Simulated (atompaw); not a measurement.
What one change does to a pseudopotential (Po (Z = 84), PAW (atompaw))

| Item | Value |
| --- | --- |
| Element | polonium (Po) |
| Generator | atompaw 4.2.0.5 |
| Type | PAW |
| Functional | LDA (PW92) |
| Relativity | scalar-relativistic |
| Frozen core | [Xe] 4f14 |
| Valence charge | 16 |
| Reference configuration | 5d10 6s1.5 6p4.5 |
| Partial waves | 6s (bound): rc 2.20 bohr; 6s channel at 1.55 Ry: rc 2.20 bohr; 6p (bound): rc 2.20 bohr; 6p channel at 0.4 Ry: rc 2.20 bohr; 5d (bound): rc 1.75 bohr; 5d channel at 1.35 Ry: rc 2.20 bohr |
| Local potential | ultrasoft scheme with l = 3 at 0 Ry, radius 2.20 bohr |
| Core correction | smooth core density matched at 1.90 bohr |
| Augmentation charge | besselshape compensation charge, radius 1.75 bohr; PAW radius 2.20 bohr; waves and projectors: custom rrkj gramschmidtortho |

All-electron outer shells of the reference configuration (LDA (PW92), scalar-relativistic, ld1.x):

```tsv
shell	level (eV)	outermost node (bohr)	outermost maximum (bohr)
5s	-172.99	0.43	0.76
5p	-107.12	0.47	0.83
5d	-34.13	0.50	0.99
6s	-17.70	0.96	1.77
6p	-6.13	1.10	2.27
```

Change: local potential ultrasoft scheme with l = 3 at 0 Ry, radius 1.98 bohr.

Cutoffs: the cutoffs (Ry, on a coarse ladder) from which the occupation-weighted sum of valence levels, in a spherical-Bessel basis at the reference potential, stays within 10 and 1 mRy of its value at 400 Ry; they do not see the model core or the augmentation charge, which bear on the density cutoff.

What does the change do?

The potential gets neither clearly harder nor softer (50 Ry and 80 Ry → 50 Ry and 80 Ry); a bound ghost appears in s, which as a rule spoils a file. A state that the projectors do not describe sees the local part alone, so a deeper or shallower local part can create or remove a ghost.

```csv
quantity,base,changed
"cutoff, loose",50 Ry,50 Ry
"cutoff, tight",80 Ry,80 Ry
bound ghosts,none,s
s: phases at 2.20 bohr within 0.05 rad from the reference energy up to (Ry; the scan ends near 5),to the end of the scan,to the end of the scan
p: phases at 2.20 bohr within 0.05 rad from the reference energy up to (Ry; the scan ends near 5),4.2,3.2
d: phases at 2.20 bohr within 0.05 rad from the reference energy up to (Ry; the scan ends near 5),to the end of the scan,to the end of the scan
lowest overlap eigenvalue by channel,"s 0.38, p 0.49, d 0.61","s 0.36, p 0.47, d 0.60"
```

 A true bound ghost makes a file unfit for plane-wave use even where its test errors are small: the radial tests pick states by their node count and pass the ghost by. The cutoffs see the waves, projectors and local potential, not the compensation charge or the core.

The phases are scanned on a grid, which can step over a narrow ghost, so a range of agreement may be shorter than given.

Cost: of two timed runs behind this, the shorter took 12 s of wall time and the longer 13 s, on one thread (processor not recorded).
